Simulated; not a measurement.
Results of a calculation; reference values are marked as such.
Mean orbital radii <r> (bohr) of the californium ion Cf+, [Rn] 5f10 7s1, of relativity; Dirac values are averaged over j with weights 2j + 1. Spin-unpolarised spherical Kohn-Sham, PBE, point nucleus unless stated (finite: rms radius 5.8435 fm), a radial shooting solver on a logarithmic mesh with Libxc functionals. A level marked "c x" has the speed of light scaled by that factor and shares open shells by 2j + 1; other Dirac levels either fill j = l - 1/2 first or share by 2j + 1.

shell       non-rel.
4p            0.3349
4d            0.3287
4f            0.3110
5s            0.6831
5p            0.7082
5d            0.7760
6s             1.561
6p             1.769
5f             1.085
7s             4.234
6d (empty)     2.833
7p (empty)     5.184

Give the values at the level "Dirac, c x 100".

Answer. 
shell       Dirac, c x 100  change of magnitude (%)
4p                  0.3349                    0.00
4d                  0.3287                    0.00
4f                  0.3110                    0.00
5s                  0.6831                    0.00
5p                  0.7082                    0.00
5d                  0.7760                    0.00
6s                   1.561                    0.00
6p                   1.769                    0.00
5f                   1.085                    0.00
7s                   4.234                    0.00
6d (empty)           2.833                    0.00
7p (empty)           5.184                    0.00

Of two timed runs behind this, the shorter took 0.22 s of wall time and the longer 0.46 s, on one thread (processor not recorded).
